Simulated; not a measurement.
Reactions of CH$_{2}$BClOS, SMILES `O=CB(S)Cl`.

Program: an electronic-structure code. Geometries: PBE0-D4/def2-TZVP. ΔE: electronic, gas phase. CCSD(T)/CBS is the MP2 limit (def2-TZVPP, def2-QZVPP) plus CCSD(T) − MP2 in def2-TZVPP, frozen cores. This one scheme is used for every species, atoms too. Open shells (•) are unrestricted, without spin–orbit coupling. Spin–orbit coupling would lower the free atoms: a little for B, C, Cl, O, S. Bonds to Br are less sure, by a few kJ/mol each and by 10 to 20 or more in all where they break to atoms, as the def2 sets lack core-valence functions. Scalar relativity is left out up to krypton. One conformer a species, not always the lowest.

(1) Order these by ΔE at CCSD(T)/CBS, lowest first. (Best estimate.)
A. `O=CB(S)Cl` + HBr → `SB(Cl)Br` + `C=O`
B. `O=CB(S)Cl` → B• + C• + Cl• + 2 H• + O• + S•
C. `O=CB(S)Cl` + `C[NH][Al]([Cl])[Cl]` → `CNB(S)C=O` + `[Cl][Al]([Cl])[Cl]`
D. `O=CB(S)Cl` + `C=C(O)F` → `C=C(F)B(S)Cl` + `O=CO`
E. `O=CB(S)Cl` + `OC[SiH2]Cl` → `O=COC[SiH2]Cl` + `SBCl`
F. `O=CB(S)Cl` + H₂ → `SBCl` + `C=O`
G. `O=CB(S)Cl` → `OB(Cl)C=S`
H. `O=CB(S)Cl` + H–F → `FB(S)Cl` + `C=O`

Largest T1 diagnostic: 0.016, for `O=CO`.

Results:

(1) H (-129.2 kJ/mol), C (-118.2 kJ/mol), D (-102.6 kJ/mol), G (-91.7 kJ/mol), A (-76.4 kJ/mol), E (-56.3 kJ/mol), F (-29.0 kJ/mol), B (+2696.6 kJ/mol).

Wall-clock times of runs on species here (2 to 12 atoms): PBE0-D4/def2-TZVPP single point (17 runs), 0.05 to 6 s each; PBE0-D4/def2-TZVP vibrational analysis (15 runs), 0.15 s to 4.7 min each. They ran on 2 to 4 threads of various AMD EPYC, Arm Neoverse and Intel Xeon processors (where recorded). Some hosts were shared, and the program was a development build.
